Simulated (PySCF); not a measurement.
This PySCF input asks for the NMR shieldings of `[SiH2]1C=C[C@@H](Br)[SiH2]1`, C3H7BrSi2; the geometry comes from GFN2-xTB.

```python
import basis_set_exchange as bse
import numpy as np
from pyscf import gto, dft
from pyscf.prop import nmr

atoms = """
Br   -2.524066   -0.951362   -0.902242
C    -1.167648   -0.463092    0.484282
C    -0.934511    1.000617    0.363651
C     0.188690    1.514972   -0.129931
Si    1.579433    0.348145   -0.653075
Si    0.446441   -1.486126    0.180488
H    -1.679453   -0.699098    1.417648
H    -1.762621    1.635680    0.664493
H     0.277846    2.589005   -0.214010
H     1.798380    0.435305   -2.100453
H     2.826984    0.721704    0.021579
H     0.836427   -2.003661    1.499707
H     0.109710   -2.641602   -0.649865
"""
names = dict.fromkeys(["Br", "C", "Si", "H"], "pcSseg-1")
basis = {el: gto.basis.parse(bse.get_basis(n, elements=[el], fmt="nwchem")) for el, n in names.items()}
mol = gto.M(atom=atoms, basis=basis, charge=0, verbose=0)
mf = dft.RKS(mol, xc="PBE0")
mf.grids.level = 2
mf.grids.alignment = dft.numint.BLKSIZE   # the property module wants whole blocks of grid points
mf.conv_tol = 1e-9
mf.kernel()

calc = nmr.RKS(mf)   # GIAO
C = mf.mo_coeff
Co = C[:, mf.mo_occ > 0]
resp = mf.gen_response(singlet=True, hermi=2)
def vind(x):   # induced exchange potential for any number of trial vectors
    d = np.einsum("pi,xij,qj->xpq", C, 2 * x.reshape(-1, C.shape[1], Co.shape[1]), Co, optimize=True)
    return np.einsum("xpq,pi,qj->xij", resp(d - d.transpose(0, 2, 1)), C, Co, optimize=True).ravel()
mo1, _ = nmr.rhf.solve_mo1(calc, with_cphf=vind)
sigma = calc.kernel(mo1)
for i, s in enumerate(sigma):   # ppm
    w = np.linalg.eigvalsh((s + s.T) / 2)
    print("%2d %-2s iso %8.1f  s11 %8.1f  s22 %8.1f  s33 %8.1f" % (i, mol.atom_pure_symbol(i), w.mean(), *w))
```

Question: What are the results?

Answer: 
```
 0 Br iso   1982.3  s11   1335.5  s22   1683.5  s33   2927.7
 1 C  iso    137.5  s11    111.7  s22    144.0  s33    156.6
 2 C  iso     24.6  s11    -97.9  s22     29.6  s33    142.1
 3 C  iso     50.7  s11    -55.0  s22     45.9  s33    161.3
 4 Si iso    423.0  s11    386.5  s22    414.5  s33    468.2
 5 Si iso    405.3  s11    341.7  s22    411.1  s33    463.2
 6 H  iso     27.2  s11     21.8  s22     25.9  s33     33.8
 7 H  iso     24.5  s11     21.6  s22     24.4  s33     27.4
 8 H  iso     25.2  s11     23.7  s22     25.0  s33     27.1
 9 H  iso     27.2  s11     24.1  s22     24.6  s33     32.9
10 H  iso     27.5  s11     24.1  s22     24.7  s33     33.8
11 H  iso     27.3  s11     23.5  s22     24.7  s33     33.7
12 H  iso     27.4  s11     22.7  s22     27.6  s33     32.1
```

These numbers come from an equivalent density-fitted implementation of the same equations, which agrees with the script to about 0.01 ppm for H and up to a few tenths of a ppm for heavy atoms, so last digits may differ.

Relativistic effects, spin–orbit coupling among them, are left out; they matter for Br and for the light atoms bonded to it.

Size and cost of the density-fitted run: 175 basis functions, 30 s wall time on 1 thread of an Arm Neoverse V1, shared host; peak memory 0.75 GiB.
